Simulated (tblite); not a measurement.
Compound: C6H13ClOSi.
Structure used (GFN2-xTB), in Å, numbered top down from 1:
```
atom  x, y, z in Å
C1    -2.8485   -0.5955   -0.5915
C2    -1.9638    0.5768   -0.1869
C3    -0.5569    0.1198    0.2069
C4     0.2775    1.2881    0.7502
Si5    2.0361    0.6987    1.1490
C6     2.4042   -0.4710   -0.3202
Cl7    2.9283    0.5522   -1.6946
C8     1.1555   -1.2464   -0.7239
O9     0.0280   -0.4513   -0.9493
H10   -2.3963   -1.1249   -1.4255
H11   -3.8333   -0.2442   -0.8899
H12   -2.9664   -1.2906    0.2374
H13   -1.8721    1.2700   -1.0241
H14   -2.4072    1.1088    0.6566
H15   -0.6353   -0.6591    0.9865
H16   -0.2192    1.7064    1.6247
H17    0.3021    2.0670   -0.0131
H18    2.0439   -0.1173    2.3726
H19    3.0213    1.7735    1.1898
H20    3.2177   -1.1741   -0.1432
H21    0.9521   -1.9872    0.0695
H22    1.3220   -1.7801   -1.6653
```

Calculated harmonic vibrations of the isolated species, GFN2-xTB (tblite), most abundant isotopes, no scaling. The method is semi-empirical: single wavenumbers can be off by several per cent or more. Modes of hydrogen on silicon can be 10 to 20 % off. One conformer, not necessarily the lowest.

Harmonic wavenumbers (cm⁻¹): 55.0, 69.6, 110.3, 151.6, 183.9, 203.8, 249.5, 299.1, 317.1, 360.0, 442.1, 464.1, 492.1, 552.0, 582.8, 628.1, 717.2, 727.0, 756.4, 788.6, 796.8, 804.6, 905.5, 947.3, 986.7, 1014.2, 1030.0, 1077.4, 1100.8, 1115.7, 1125.5, 1153.0, 1174.5, 1204.0, 1225.9, 1245.0, 1271.1, 1306.5, 1330.5, 1343.5, 1351.2, 1406.4, 1451.5, 1454.3, 1469.6, 1497.4, 1503.9, 2213.2, 2315.5, 2807.1, 2823.1, 2948.8, 2960.5, 2979.7, 2984.5, 2995.6, 2998.6, 3028.5, 3037.8, 3054.7.

A = 1932, B = 742.0, C = 632.4 MHz; mass 164.042 u (most abundant isotopes); point group C1, symmetry number 1.

Q: What is the zero-point energy?

A: ½Σν̃ = 38795 cm⁻¹ = 110.92 kcal/mol.

Q: Give the ideal-gas entropy at 350 K and 1 bar in the rigid-rotor, harmonic-oscillator model (classical rotation).

A: Translation 42.02, rotation 30.73, vibration 37.10: S = 109.8 cal/(mol K).

Q: And Cp and H(350 K) − H(0)?

A: Cp = 49.21 cal/(mol K), of which vibrations give 41.27 (their classical limit is 60 R = 119.2); H(350 K) − H(0) = 9.80 kcal/mol without the zero-point energy, 7.02 from vibrations.

Q: Blend soft modes into free rotors: weight 1/[1 + (100 cm⁻¹/ν̃)⁴] for the oscillator and the rest for a rotor with moment μB/(μ + B), μ = h/(8π²ν), B = 10⁻⁴⁴ kg m². What vibrational entropy results?

A: 34.65 cal/(mol K) in place of 37.10, which changes −T·S at 350 K by +0.86 kcal/mol.

Q: Which modes carry the vibrational entropy at 350 K?

A: 55.0 cm⁻¹: 4.95; 69.6 cm⁻¹: 4.48; 110.3 cm⁻¹: 3.58; 151.6 cm⁻¹: 2.96; 183.9 cm⁻¹: 2.59; 203.8 cm⁻¹: 2.40 cal/(mol K); the other 54 give 16.15 together.

Q: What must be added to the electronic energy to get the Gibbs energy at 350 K and 1 bar?

A: ZPE + [H(350 K) − H(0)] − T·S = 110.92 + 9.80 − 38.44 = 82.28 kcal/mol.

Q: How do the functions run with temperature in this model?

A: 
| T (K) | S (cal/(mol K)) | Cp (cal/(mol K)) | H − H(0) (kcal/mol) | G − H(0) (kcal/mol) | ln q(vib) |
| --- | --- | --- | --- | --- | --- |
| 100 | 71.1 | 19.3 | 1.30 | -5.80 | 1.60 |
| 200 | 87.9 | 30.8 | 3.81 | -13.78 | 4.31 |
| 300 | 102.7 | 43.1 | 7.50 | -23.33 | 7.14 |
| 500 | 130.2 | 65.3 | 18.44 | -46.66 | 12.93 |
| 800 | 166.0 | 86.6 | 41.51 | -91.26 | 21.49 |
| 1000 | 186.3 | 95.8 | 59.80 | -126.53 | 26.86 |

q(vib) and H(0) count from the zero-point level.

Hindered rotation and anharmonicity are outside this model. Other conformers, if any are populated, would add a mixing term that is left out. The structure is chiral; the term R ln 2 for an equal mix with its mirror image is left out.

The run took 1.1 s of wall time on Arm Neoverse V2, one thread, shared host with 192 logical CPUs at a one-minute load of 76. This covers the Hessian and the dipole derivatives.
